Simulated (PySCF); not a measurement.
Caution: the highest occupied level lies above zero, a sign of self-interaction error and of too few diffuse functions. Caution: the restricted solution is unstable towards spin-unrestricted or complex orbitals, so a lower solution exists.

H2B, SMILES `[BH2-]` (charge -1, multiplicity 1)

Calculation: PySCF 2.14.0 with PBE0-D3(BJ)/def2-TZVPD.

```
Quantity                             Result
------------  -----------------------------
HOMO                                1.49 eV
total energy                     -704.62 eV
cost          very roughly 2.4 core-seconds
```

```xyz
3

B     -0.0020     0.5234     0.0000
H     -0.9681    -0.2655     0.0000
H      0.9702    -0.2579     0.0000
```
Charge -1, spin multiplicity 1.
